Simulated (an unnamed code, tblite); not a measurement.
Removing and adding an electron: `CN(C)C#CC#CC#CC#CC#CC#CC#CC#N`. Charge 0, multiplicity 1. Geometry: PBE-D4/def2-SVP. The unnamed code, gas phase; energy differences of separate SCF runs; the oxidised species was run as a doublet alone; the reduced species was run as a doublet alone.

Cartesian coordinates in Å:
```
C 6.267 -2.646 3.431
N 4.854 -2.771 3.789
C 4.541 -3.496 5.020
C 3.909 -2.239 3.047
C 3.008 -1.732 2.340
C 2.047 -1.188 1.588
C 1.140 -0.674 0.878
C 0.186 -0.131 0.132
C -0.724 0.388 -0.578
C -1.676 0.932 -1.322
C -2.586 1.453 -2.030
C -3.538 2.001 -2.772
C -4.447 2.525 -3.478
C -5.401 3.076 -4.220
C -6.306 3.599 -4.923
C -7.266 4.154 -5.668
C -8.164 4.675 -6.366
C -9.140 5.240 -7.123
N -9.991 5.734 -7.783
H 6.821 -2.102 4.226
H 6.360 -2.089 2.482
H 6.724 -3.651 3.308
H 4.927 -4.537 4.963
H 5.009 -2.995 5.895
H 3.447 -3.525 5.164
```

The xTB rows come from tblite. HSE06 is defined as in plane-wave codes, on full-range PBE exchange. Single mean-field runs in def2-TZVP are fitted with def2-universal-jkfit.

| level | −HOMO (eV) | vertical IE (eV) | −LUMO (eV) | vertical EA (eV) | HOMO–LUMO gap (eV) | IE − EA (eV) | remarks |
| --- | --- | --- | --- | --- | --- | --- | --- |
| GFN1-xTB | 10.42 | 12.10 | 9.14 | 7.44 | 1.28 | 4.65 | – |
| GFN2-xTB | 9.52 | 11.31 | 8.29 | 6.47 | 1.23 | 4.85 | – |
| PBE-D4/def2-TZVP | 5.28 | 6.87 | 4.07 | 2.52 | 1.20 | 4.35 | – |
| PBE0-D4/def2-TZVP | 6.00 | 7.02 | 3.63 | 2.61 | 2.38 | 4.41 | spin-contaminated (⟨S²⟩ 1.00) (+1 doublet) |
| HSE06-D4/def2-TZVP | 5.70 | 7.02 | 3.93 | 2.61 | 1.77 | 4.41 | spin-contaminated (⟨S²⟩ 0.91) (+1 doublet) |

   Raw xTB energy differences between charge states are shifted by several eV; the methods need an empirical correction for them. Sets without diffuse functions give affinities that are too small.

Cost: 15 timed runs behind this (inputs of 25 atoms), on Arm Neoverse V1. Among them: PBE-D4/def2-TZVP single point in the unnamed code (3 runs), 8.5 to 16 s each on 8 threads; PBE0-D4/def2-TZVP single point in the unnamed code (3 runs), 17 to 81 s each on 8 threads. The hosts were shared with other jobs. The unnamed code was a development build.
